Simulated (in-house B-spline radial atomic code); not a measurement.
Ionisation energies along the 12-electron series, configuration [Ne] 3s2, as differences of self-consistent energies. Dirac energy differences include first-order Breit, QED and recoil terms. NIST's values go from ground level to ground level; the uncertainty of those that are theory runs from under 0.1 % in few-electron ions to several per cent in heavy many-electron ones. Computed with a radial B-spline atomic code at the basis-set limit: Dirac-Hartree-Fock, average of the configuration, finite nuclei.

```csv
ion,configuration after,ionisation energy (eV),IE/(q+1)² (eV),-ε less Coulomb ΔSCF (eV),Breit and QED recoil part (eV),tabulated value (eV),tabulated kind,computed minus tabulated (eV)
Np81+,[Ne] 3s1,12317.9,1.8319,0.29279,-27.755,12320,tabulated theory,-2
Pu82+,[Ne] 3s1,12656.5,1.8372,0.29687,-28.967,12660,tabulated theory,-4
Am83+,[Ne] 3s1,13002.3,1.8427,0.30114,-30.234,13000,tabulated theory,2
Cm84+,[Ne] 3s1,13355.4,1.8485,0.3056,-31.558,13350,tabulated theory,5
Bk85+,[Ne] 3s1,?,?,?,?,?,tabulated theory,?
Cf86+,[Ne] 3s1,14082.5,1.8606,0.315,-34.33,14080,tabulated theory,3
Es87+,[Ne] 3s1,?,?,?,?,?,tabulated theory,?
Fm88+,[Ne] 3s1,14839.6,1.8735,0.32516,-37.302,14800,tabulated theory,40
Md89+,[Ne] 3s1,15230.0,1.8802,0.33057,-38.869,15200,tabulated theory,30
No90+,[Ne] 3s1,15628.5,1.8873,0.33619,-40.492,15600,tabulated theory,29
Lr91+,[Ne] 3s1,?,?,?,?,?,tabulated theory,?
Rf92+,[Ne] 3s1,16450.6,1.902,0.34816,-43.899,16400,tabulated theory,51
Db93+,[Ne] 3s1,16875.0,1.9098,0.35454,-45.694,16900,tabulated theory,-25
```

Fill in the row of Bk85+.

ionisation energy (eV): 13715.3; IE/(q+1)² (eV): 1.8544; -ε less Coulomb ΔSCF (eV): 0.31021; Breit and QED recoil part (eV): -32.921; tabulated value (eV): 13720; computed minus tabulated (eV): -5.

Fill in the row of Es87+.

ionisation energy (eV): 14457.3; IE/(q+1)² (eV): 1.8669; -ε less Coulomb ΔSCF (eV): 0.31999; Breit and QED recoil part (eV): -35.792; tabulated value (eV): 14460; computed minus tabulated (eV): -3.

Fill in the row of Lr91+.

ionisation energy (eV): 16035.1; IE/(q+1)² (eV): 1.8945; -ε less Coulomb ΔSCF (eV): 0.34204; Breit and QED recoil part (eV): -42.162; tabulated value (eV): 16000; computed minus tabulated (eV): 35.

Timing: 26 timed runs behind this took 0.26 to 0.68 s of wall time each (median 0.41 s), on one thread (processor not recorded).
